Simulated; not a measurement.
Species: CHO$_{2}$, SMILES `O=C[O+]` (charge 1, multiplicity 3).

Q: Give a relaxed geometry from B3LYP-D3(BJ)/def2-TZVP.

A: One answer among several that fit: the end point of this relaxation (other conformers can exist; outside a Z-matrix the atoms follow the SMILES, hydrogens last).
Z-matrix (Å, degrees):
```
C
O 1 1.2517
O 1 1.2517 2 126.44
H 1 1.1279 2 116.78 3 -179.89
```
